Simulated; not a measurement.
Values are calculated unless marked as measured or tabulated.
Species: Md I. Configuration: [Rn] 5f13 7s2 (the NIST ground configuration). Code: a radial shooting solver on a logarithmic mesh with Libxc functionals. Model: Dirac Kohn-Sham, revPBE, spin-unpolarised, spherical densities, finite nucleus; open shells fill j = l - 1/2 first; Fermi nuclear charge, rms radius 5.89 fm (estimated from 0.836 A^(1/3) + 0.57 fm).

Radial electron density D(r) = 4 pi r^2 rho(r):

r (bohr)  D(r) (e/bohr)
0.001114          43.94
0.001307          52.61
0.001533          62.53
0.0018            73.70
0.002112          86.02
0.002478          99.27
0.002908          113.1
0.00344           127.6
0.004037          140.6
0.004738          151.9
0.00556           160.5
0.006524          165.5
0.007656          166.4
0.008985          163.1
0.01054           156.8
0.01247           149.3
0.01464           144.3
0.01718           144.6
0.02016           152.2
0.02365           166.5
0.02776           183.6
0.03257           196.7
0.03823           199.5
0.04522           189.4
0.05307           173.6
0.06227           163.5
0.07308           168.5
0.08576           185.5
0.1006            198.3
0.1181            190.2
0.1386            162.1
0.1639            134.6
0.1924            131.5
0.2258            144.8
0.2649            147.6
0.3109            124.2
0.3649            87.59
0.4282            61.57
0.5025            53.76
0.5944            53.02
0.6975            47.98
0.8186            38.37
0.9606            28.78
1.127             21.32
1.323             15.43
1.552             10.43
1.822             6.407
2.155             3.534
2.529             1.992
2.968             1.227
3.483            0.8402
4.087            0.5803
4.796            0.3612
5.628            0.1907
6.605           0.08392
7.813           0.02848
9.169          0.007852
10.76          0.001588
12.63         0.0002259

D(r) has 4 maxima, at r = 0.00730, 0.0364, 0.104, 0.251 bohr, and minima at 0.0157, 0.0643, 0.180 bohr, inside which lie 2.13, 10.76, 30.25 electrons.

Time and hardware: the run behind this took 0.27 s of wall time on one thread of Arm Neoverse N1. The host was shared, so the time is rough.
